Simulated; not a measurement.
H2AlFGe, SMILES `[F][Ge][AlH2]` (charge 0, multiplicity 3).

Z-matrix (Å, degrees):
```
Al
H 1 1.5740
H 1 1.5741 2 129.49
Ge 1 2.5031 2 111.87 3 -180.00
F 4 1.7717 1 110.18 2 179.95
```
Charge 0, spin multiplicity 3.

Question: Give the CASSCF energy and the corrected energy for all-electron SC-NEVPT2@CASSCF(2e,2o)/cc-pVTZ // B3LYP-D3(BJ)/def2-TZVP run with an electronic-structure code.

Answer: 
The CASSCF energy is -2417.9638 Ha (for a triplet in (2e,2o) both active orbitals are singly occupied, so this is the ROHF energy). The corrected energy comes out as -2418.4499 Ha.
